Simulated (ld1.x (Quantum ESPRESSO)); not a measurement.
## silicon: ultrasoft pseudisation with LDA (PZ), non-relativistic reference atom.

Input for ld1.x (Quantum ESPRESSO) 7.5:

```
&input
   title='Si', zed=14., rel=0, dft='PZ', iswitch=3,
   config='[Ne] 3s1.5 3p2.5',
   nld=2, rlderiv=1.10, eminld=-12.0, emaxld=5.0, deld=0.04
 /
 &inputp
   pseudotype=3, tm=.true., lloc=-1, rcloc=0.80,
   nlcc=.false.,
   file_pseudopw='Si.UPF', file_wfcaegen='ae.wfc', file_wfcncgen='nc.wfc', file_beta='beta', file_chi='chi', file_wfcusgen='us.wfc'
 /
4
2S  1  0   2.00   0.00  0.80  1.00  0.0
3S  2  0   1.50   0.00  0.80  1.00  0.0
2P  2  1   6.00   0.00  0.80  0.95  0.0
3P  3  1   2.50   0.00  0.80  0.95  0.0
 &test
   configts(1)='2s2 2p6 3s1.5 3p2.5'
 /
```

Command:

```bash
ld1.x < Si.in > Si.out
```

Resulting log (shortened: banner, matrices, multipoles, cross overlaps and the repeated all-electron block are left out):

```
[... start of the log left out ...]
       Zero norm: self consistency problem; state:  3 (l=  0, j=0.0)
     Message from routine run_pseudo:
     Warning: convergence not achieved
     Computing logarithmic derivative in   1.09660
     Computing the partial wave expansion
     R is outside the sphere for l=    0 j= 0.00
     R is outside the sphere for l=    0 j= 0.00
     R is outside the sphere for l=    1 j= 0.00
     R is outside the sphere for l=    1 j= 0.00

     ---------------------- Testing the pseudopotential ----------------------

     Si

     atomic number is 14.00   valence charge is 12.00
     dft =PZ   lsd =0 sic =0 latt =0  beta=0.20 tr2=1.0E-14
     mesh =1141 r(mesh) = 100.57892 xmin = -7.00 dx = 0.01250

     n l     nl             e AE (Ry)        e PS (Ry)    De AE-PS (Ry)
     1 0     2S   1( 2.00)      -10.20845      -11.70084        1.49240  !
     2 1     2P   1( 6.00)       -7.08776       -8.59206        1.50429  !
     2 0     3S   1( 1.50)       -0.82486       -0.00000       -0.82486  !
     3 1     3P   1( 2.50)       -0.32868       -0.85943        0.53075  !

     eps = 9.0E-01  iter =201

     Etot =    -576.137494 Ry,    -288.068747 Ha,   -7838.749939 eV
     Etotps =  -202.733579 Ry,    -101.366790 Ha,   -2758.330863 eV

     Ekin =      53.796521 Ry,      26.898260 Ha,     731.938950 eV
     Encl =    -394.284856 Ry,    -197.142428 Ha,   -5364.518760 eV
     Ehrt =     132.285176 Ry,      66.142588 Ha,    1799.831506 eV
     Ecxc =     -20.953138 Ry,     -10.476569 Ha,    -285.081971 eV
     Epseu=      26.422719 Ry,      13.211360 Ha,     359.499413 eV

     ---------------------- End of pseudopotential test ----------------------
```

The run took about 1.6 s on one core of a shared server CPU.
